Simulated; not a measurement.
**One elementary step**

Start structure (C$_{3}$H$_{12}$BN, singlet), relaxed at PBE0-D4/def2-TZVP:

```tsv
atom	x (Å)	y (Å)	z (Å)
B1	-0.0231	-0.0930	-0.0374
C2	0.7680	-1.1254	0.9215
C3	0.5221	-0.0645	-1.5583
C4	-1.6317	-0.1924	0.0794
H5	0.0455	1.5005	1.5376
N6	0.3506	1.4189	0.5723
H7	1.8582	-0.9914	0.9042
H8	0.4508	-1.0789	1.9723
H9	0.5848	-2.1544	0.5958
H10	0.3186	-1.0228	-2.0470
H11	0.0419	0.7019	-2.1820
H12	1.6074	0.0889	-1.6319
H13	-2.0014	-0.1211	1.1115
H14	-2.1617	0.5686	-0.5095
H15	-1.9756	-1.1606	-0.2984
H16	-0.1069	2.1459	0.0304
H17	1.3529	1.5796	0.5398
```

The step: C₃H₉B ([CH3][B]([CH3])[CH3]) + NH₃ → C₂H₈BN ([CH3][B]([CH3])[NH2]) + CH₄; bonds formed: C2–H5; dative contacts that become bonds: B1–N6; bonds broken: B1–C2, H5–N6. Basis: def2-TZVPP and def2-QZVPP; cores frozen in the correlated methods. Extrapolation: Hartree–Fock as exp(−7.88 √X), correlation as X^−2.97. Energies below are by CCSD(T) at an estimated basis limit (MP2 extrapolated from triple and quadruple zeta, plus CCSD(T) − MP2 in triple zeta).

Problem. What are the electronic barrier and the energy of the step, from the start structure to the end structure? (To be estimated.)

Solution. Computed: Barrier 1.792 eV; step energy -0.670 eV (downhill); reverse barrier, their difference, 2.463 eV. Barrier and step energy count from the start structure, the reverse barrier from the end structure.

The saddle point: One imaginary mode of 1400i cm⁻¹.
| pair | start (Å) | saddle (Å) | end (Å) |
| --- | --- | --- | --- |
| B1–N6 | 1.67 | 1.59 | 1.40 |
| C2–H5 | 2.79 | 1.37 | 1.09 |
| B1–C2 | 1.62 | 1.87 | 3.76 |
| H5–N6 | 1.02 | 1.32 | 3.02 |

Zero-point energy (harmonic, PBE0-D4): ZPE is 4.209 eV at the start and 4.045 eV at the saddle, so the barrier goes from 1.792 to 1.628 eV.

First-order rate constant out of the start structure at 298 K by transition-state theory, with harmonic vibrational free energies alone and no tunnelling: ΔA‡ = 1.634 eV, so k = (kB T/h) exp(−ΔA‡/kB T) ≈ 10^-15 s⁻¹ (an order of magnitude at best: rotation, the number of equivalent paths and anharmonicity are left out).

T1 diagnostic: at most 0.010. The end structure is not quite a true minimum (one mode of 30i cm⁻¹).

The step is the kind of exchange with an N–H group that builds nitride films in atomic layer and chemical vapour deposition.

Labels in which every atom is bracketed show which atoms are joined, not bond orders.

For scale, one of the runs: CCSD(T)/def2-TZVPP, 323 basis functions, launched by `dft run in.yaml --threads 8 --pin off --events-out ev --progress --plain --max-ram 19148MiB`. Hardware: 8 CPU threads of an Intel Xeon 6975P-C, shared host. Wall time 49 s; peak host memory 16 GiB.
